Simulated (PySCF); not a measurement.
**Which basis set comes closest?**

Molecule: `O(P(OC)(=O)OC)C`, C₃H₉O₄P.

Numbering as in the mapped SMILES `[CH3:1][O:2][P:3](=[O:4])([O:5][CH3:6])[O:7][CH3:8]`; H(Xn) means a hydrogen on atom n.

Geometry PBE0-D3(BJ)/def2-SVP throughout; GIAO in PySCF 2.14, gas phase, one conformer, non-relativistic; equivalent atoms averaged; functional PBE0.

Reference values (measured; solution; E. Pretsch, P. Bühlmann, M. Badertscher, Structure Determination of Organic Compounds, 4th ed., Springer 2009): δ(H(C1)/H(C6)/H(C8)) = 3.78 ppm. Computed shifts are taken against TMS, calculated as an isolated molecule at each level.

**Question.** How do the basis sets pcSseg-0, cc-pVDZ, def2-SVP, aug-cc-pVDZ, def2-TZVP perform against the reference? Times are CPU seconds on 1 thread of an Arm Neoverse V1, shared host.

**Answer.** 
```
  basis set  functions  H(C1)/H(C6)/H(C8)  abs. error H  core-s
   pcSseg-0         94               3.90          0.12      11
    cc-pVDZ        161               3.51          0.27      26
   def2-SVP        161               3.42          0.36      23
aug-cc-pVDZ        269               3.73          0.05      65
  def2-TZVP        308               3.61          0.17      87
```

For ¹H the closest is aug-cc-pVDZ (0.05 ppm) and the furthest def2-SVP (0.36 ppm). Where a smaller basis beats a larger one, errors probably cancel. One molecule is a small sample, and vibrational and solvent effects are absent from the calculation.

A small basis that lands close on one nucleus may do so by chance; judge by the trend and by all nuclei.
